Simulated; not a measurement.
The numbers below are computed, except where a source is named.
Task: The mean radii <r> (bohr) of the occupied orbitals of an atom or ion are listed with their occupations. Code: a radial shooting solver on a logarithmic mesh with Libxc functionals. Model: scalar-relativistic Kohn-Sham, PW91, spin-polarised, spherical densities, finite nucleus; Fermi nuclear charge, rms radius of each element as measured or else 0.836 A^(1/3) + 0.57 fm.

orbital  occ.      <r>
1s up       1  0.01504
1s down     1  0.01504
2s up       1  0.06326
2s down     1  0.06326
2p up       3  0.05799
2p down     3  0.05799
3s up       1   0.1632
3s down     1   0.1632
3p up       3   0.1660
3p down     3   0.1660
3d up       5   0.1506
3d down     5   0.1506
4s up       1   0.3567
4s down     1   0.3567
4p up       3   0.3816
4p down     3   0.3816
4d up       5   0.3987
4d down     5   0.3986
4f up       7   0.4069
4f down     7   0.4067
5s up       1   0.7668
5s down     1   0.7662
5p up       3   0.8657
5p down     3   0.8649
5d up       5    1.056
5d down     4    1.053
6s up       1    1.744
6s down     1    1.741
6p up       3    2.113
6p down     1    2.128
7p up       1    4.849

Name the element and its charge. Open shells, if any, are filled with parallel spins first.

Result: Z = 86, radon, charge +2: Rn2+ in [Xe] 4f14 5d9 6s2 6p4 7p1. The 1s radius gives Z: for a bare nucleus <r> = (2 gamma + 1)/(2Z) with gamma = sqrt(1 - (Z/c)^2), 0.01487 bohr for Z = 86, and screening makes it slightly larger (0.01504 here). The occupations add up to 84, and the charge is Z minus that.

Time and hardware: the run behind this took 0.43 s (wall time) on one thread (processor not recorded).
